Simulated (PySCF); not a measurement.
C2H7BClP.
Geometry (PBE0-D3(BJ)/def2-SVP, Å), atoms numbered from 1 in this order:
```
atom  x, y, z in Å
C1    -1.1010   -1.0882   -0.6281
C2    -1.2967    0.0491    0.0482
B3    -0.2196    1.0309    0.6646
P4     1.6114    0.4756    0.1514
Cl5   -0.2471    2.7560   -0.0563
H6    -0.0970   -1.4763   -0.8499
H7    -1.9254   -1.7057   -0.9997
H8    -2.3406    0.3532    0.2129
H9    -0.1625    1.0654    1.8830
H10    2.6002    1.3561    0.6403
H11    1.9005    0.4692   -1.2329
H12    2.1370   -0.7788    0.5537
```

Jobs on this species (12 atoms, 56 electrons) with PySCF (density fitting). Hardware of each: Arm Neoverse N1, one thread, no GPU (shared host). Other jobs ran on the host; a repeat could differ by tens of per cent or more. Peak memory is the resident size of the whole Python process, interpreter and libraries included.

```json
{"level and settings": "PBE0-D3(BJ)/def2-SVP, grid level 1", "work": "geometry optimisation from a GFN2-xTB start shaken at random", "basis functions": "113", "SCF cycles": "?", "wall time": "?", "peak memory": "?"}
{"level and settings": "delta-SCF UKS PBE0, pcX-2 on the ionised atom, pcseg-1 elsewhere, spin-free X2C", "work": "ΔSCF core ionisation, 7 holes", "basis functions": "155", "SCF cycles": "?", "wall time": "?", "peak memory": "?"}
{"level and settings": "delta-SCF UKS SCAN, def2-TZVP on the ionised atom, pcseg-1 elsewhere, spin-free X2C", "work": "ΔSCF core ionisation, 7 holes", "basis functions": "132", "SCF cycles": "?", "wall time": "?", "peak memory": "?"}
{"level and settings": "delta-SCF UKS B3LYP, pcX-2 on the ionised atom, pcseg-1 elsewhere, spin-free X2C", "work": "ΔSCF core ionisation, 7 holes", "basis functions": "155", "SCF cycles": "133", "wall time": "1.9 min", "peak memory": "0.65 GiB"}
{"level and settings": "delta-SCF UKS SCAN, pcX-2 on the ionised atom, pcseg-1 elsewhere, non-relativistic", "work": "ΔSCF core ionisation, 7 holes", "basis functions": "155", "SCF cycles": "115", "wall time": "66 s", "peak memory": "0.59 GiB"}
{"level and settings": "delta-SCF UKS SCAN, pcX-2 on the ionised atom, pcseg-1 elsewhere, spin-free X2C", "work": "ΔSCF core ionisation, 7 holes", "basis functions": "155", "SCF cycles": "116", "wall time": "77 s", "peak memory": "0.59 GiB"}
{"level and settings": "delta-SCF UKS SCAN, pcX-1 on the ionised atom, pcseg-1 elsewhere, spin-free X2C", "work": "ΔSCF core ionisation, 7 holes", "basis functions": "135", "SCF cycles": "113", "wall time": "58 s", "peak memory": "0.52 GiB"}
{"level and settings": "delta-SCF UKS PBE, pcX-2 on the ionised atom, pcseg-1 elsewhere, spin-free X2C", "work": "ΔSCF core ionisation, 7 holes", "basis functions": "155", "SCF cycles": "107", "wall time": "46 s", "peak memory": "0.55 GiB"}
{"level and settings": "delta-SCF UKS HF, pcX-2 on the ionised atom, pcseg-1 elsewhere, spin-free X2C", "work": "ΔSCF core ionisation, 7 holes", "basis functions": "155", "SCF cycles": "103", "wall time": "53 s", "peak memory": "0.52 GiB"}
```

Question: Fill in the missing figures.

Answer: 
- PBE0-D3(BJ)/def2-SVP, grid level 1; geometry optimisation from a GFN2-xTB start shaken at random: 70 s, 0.48 GiB, 56 SCF cycles
- delta-SCF UKS PBE0, pcX-2 on the ionised atom, pcseg-1 elsewhere, spin-free X2C; ΔSCF core ionisation, 7 holes: 90 s, 0.65 GiB, 98 SCF cycles
- delta-SCF UKS SCAN, def2-TZVP on the ionised atom, pcseg-1 elsewhere, spin-free X2C; ΔSCF core ionisation, 7 holes: 65 s, 0.52 GiB, 113 SCF cycles

Question: What do all jobs in the table cost together?

Answer: About 11 min; the longest takes about 18 % of that, and about 2.5 times as long as the shortest.
